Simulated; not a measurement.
The input (input.yaml):

```yaml
crystal:
  periodic: [false, false, false]
  atoms:
    - { symbol: "N", position_ang: [-1.346, 2.0343, -0.2679] }
    - { symbol: Si, position_ang: [-0.5201, 0.5796, 0.1532] }
    - { symbol: Al, position_ang: [1.5253, 1.1797, 1.1064] }
    - { symbol: O, position_ang: [-0.1845, -0.3402, -1.2719] }
    - { symbol: Sn, position_ang: [0.0439, -2.219, -0.6653] }
    - { symbol: H, position_ang: [-0.8297, 2.5739, -1.0176] }
    - { symbol: H, position_ang: [-2.2619, 1.7853, -0.7268] }
    - { symbol: H, position_ang: [-1.2831, -0.143, 1.1314] }
    - { symbol: H, position_ang: [2.63734, 2.05756, 0.25475] }
    - { symbol: H, position_ang: [1.91179, 0.77075, 2.60508] }
    - { symbol: H, position_ang: [0.3428, -3.241, -2.0077] }
    - { symbol: H, position_ang: [-1.3621, -2.7765, 0.2129] }
    - { symbol: H, position_ang: [1.3703, -2.2309, 0.4166] }
basis:
  gaussian: { orbitals: def2-SVP }
hamiltonian:
  xc: pbe0
  dispersion: d4
relax:
  f_tol: 0.015
  max_steps: 40
```

Run as:

```bash
$ dft run input.yaml --threads 2 --pin off --max-ram 3072MiB --backend cpu --events-out ev --progress --plain --runs-dir out
```

Hardware: 2 threads of Arm Neoverse V1, with other jobs on the host.

Problem. Roughly how long does this run take, and how much memory?

Solution. 4 min, with a peak of 0.35 GiB, for 40 ionic steps.
